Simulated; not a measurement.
The same path of AsH3 + H5NSn (11 atoms, charge 0, multiplicity 1) was run twice with different band settings. Lost on the way: Sn1–N2, H6–As7. Made: Sn1–As7, N2–H6.

Method: UKS PBE0-D4/def2-SVP.

Relaxed end points:

```xyz
11
Properties=species:S:1:pos:R:3
Sn -0.584 -0.423 -1.507
N 1.317 0.304 -1.275
H -0.607 -1.246 -3.009
H -1.073 -1.500 -0.256
H -1.595 0.958 -1.532
H 0.808 0.426 1.518
As 0.050 0.518 2.840
H 1.999 -0.394 -0.986
H 1.371 1.072 -0.610
H -1.155 1.166 2.160
H -0.530 -0.881 2.658
```

```xyz
11
Properties=species:S:1:pos:R:3
Sn -1.251 -0.290 -0.623
N 1.695 0.580 -0.481
H -0.353 -1.604 -1.256
H -2.921 -0.747 -0.676
H -1.102 1.095 -1.623
H 1.955 1.324 0.166
As -0.637 0.280 1.848
H 2.368 -0.173 -0.342
H 1.859 0.945 -1.418
H -1.844 -0.442 2.443
H 0.231 -0.969 1.962
```

Common settings: spring 5.0 eV/Å²; optimiser quadratic models (default); start path through a guess of the saddle point; force threshold 0.05 eV/Å; iteration limit 60; end points relaxed.

| run | movable images | climbing image |
| --- | --- | --- |
| 1 | 7 | yes |
| 2 | 4 | no |

Task: What does each run give, and how far can it be trusted?

Result: Run 1: converged after 19 iterations, highest image 0.652 eV above the first end. A vibrational analysis at the climbing image gives one clearly imaginary mode, 339i cm⁻¹: a first-order saddle point.
Run 2: converged after 20 iterations, highest image 0.076 eV above the first end. No image climbed, so the highest image needn't sit at the top of the path. A band with more images between the same ends climbed to 0.65 eV, so this one has probably stepped over the top.
The orbitals were unrestricted but ended closed-shell.

Wall-clock times: PBE0-D4/def2-SVP relaxation (2 runs, 11 atoms), 87 s to 2 min each; PBE0-D4/def2-SVP vibrational analysis, 3.5 min; PBE0-D4/def2-SVP path search (2 runs, 11 atoms), 6.9 to 11 min each. They ran on 4 threads of Arm Neoverse N1. Launch command: `dft run input.yaml --threads 4 --pin off --max-ram 5120MiB --backend cpu --events-out ev --progress --plain --runs-dir out`. This isn't a like-for-like benchmark. The hosts were shared with other jobs. The program was a development build.
